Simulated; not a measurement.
# A geometry optimisation of C3H2FSn+ with BLYP-D3(BJ)/def2-SVP

The starting geometry of this gas-phase singlet was optimised with GFN2-xTB.

```xyz
7

C    -3.5667   -1.3333   -0.7990
C    -2.6731   -2.2075   -0.4232
C    -1.8113   -3.1100    0.0178
F    -4.4829   -1.5962   -1.7210
Sn    0.1240   -3.6117   -0.9706
H    -3.6320   -0.3236   -0.4050
H    -2.1307   -3.7242    0.8914
```

**Question.** Predict what becomes of its bonds when it is optimised with BLYP-D3(BJ)/def2-SVP.

**Answer.** A new bond forms, giving a structure given below by its coordinates. Contacts that close: C2–Sn5 (3.18 → 2.44 Å).

The energy falls by 0.62 eV over 20 steps:

| step | E − E(last) (eV) |
| --- | --- |
| 1 | 0.619 |
| 3 | 0.401 |
| 5 | 0.208 |
| 7 | 0.081 |
| 9 | 0.045 |
| 12 | 0.009 |
| 14 | 0.001 |
| 16 | 0.000 |
| 18 | 0.000 |
| 20 | 0.000 |

Final geometry (Å):

| atom | x (Å) | y (Å) | z (Å) |
| --- | --- | --- | --- |
| C | -3.2844 | -1.4182 | -0.9104 |
| C | -2.8008 | -2.4212 | -0.1185 |
| C | -2.0018 | -3.3509 | 0.3390 |
| F | -4.1456 | -1.6734 | -1.8947 |
| Sn | -0.7202 | -2.6649 | -1.3646 |
| H | -3.1744 | -0.3476 | -0.6623 |
| H | -2.0455 | -4.0303 | 1.2018 |

The end wasn't checked by frequencies. Atoms past krypton carry core potentials, without spin–orbit terms. Run with an electronic-structure code, 43 s on 1 thread of Arm Neoverse V1, on a shared host.
